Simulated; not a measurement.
Geometry optimisation, RKS PBE/def2-SVP.

Input file:

```yaml
crystal:
  periodic: [false, false, false]
  atoms:
    - { symbol: O, position_ang: [-0.56039, -2.7376, 0.70848] }
    - { symbol: Si, position_ang: [0.01868, -1.40272, 0.34808] }
    - { symbol: C, position_ang: [0.48314, 0.29465, 0.1547] }
    - { symbol: S, position_ang: [-0.41374, 1.25696, -1.11312] }
    - { symbol: H, position_ang: [1.53875, 0.54935, 0.14997] }
    - { symbol: H, position_ang: [-0.09676, 0.8823, 0.86637] }
basis:
  gaussian: { orbitals: def2-SVP }
hamiltonian:
  xc: pbe
relax:
  f_tol: 0.02
  max_steps: 50
```

Command:

```bash
$ dft run input.yaml --threads 1 --pin off --max-ram 2048MiB --backend cpu --events-out ev --progress --plain --runs-dir out
```

Problem. Where does it end, and by what steps?

Solution. It did not converge within its limit. After 49 steps the energy has fallen by 2.050 eV; H6 moved furthest, 1.61 Å. Parted: Si2–C3.

```tsv
step	energy less start (eV)	largest force component (eV/Å)	accepted
0	0.0000	2.772	yes
2	-1.0854	2.415	yes
4	-1.6164	0.995	yes
6	-1.6491	1.699	yes
8	-1.8030	0.445	yes
10	-1.8101	0.251	yes
12	-1.8127	0.121	yes
14	-1.8139	0.068	yes
16	-1.8137	0.228	no
18	-1.8146	0.048	yes
20	-1.8148	0.070	yes
22	-1.8152	0.068	yes
24	-1.8156	0.052	yes
26	-1.8167	0.056	yes
28	-1.8206	0.144	yes
30	-1.8330	0.716	yes
32	-1.7183	2.432	no
34	-1.9021	0.560	yes
36	-1.9636	0.974	yes
38	-1.9689	1.244	yes
40	-2.0197	0.384	yes
42	-2.0324	0.470	yes
44	-2.0413	0.099	yes
46	-2.0368	0.413	no
48	-2.0454	0.379	yes
49	-2.0504	0.190	yes
```

```xyz
6
Properties=species:S:1:pos:R:3
O -0.941 -3.221 0.280
Si 0.311 -2.306 0.175
C 0.490 1.141 0.219
S -0.766 0.429 -0.519
H 1.320 0.554 0.656
H 0.556 2.246 0.304
```

Run time: 67 s on 1 thread of Intel(R) Xeon(R) Platinum 8488C (Sapphire Rapids), on a shared host, peak memory 0.25 GiB.
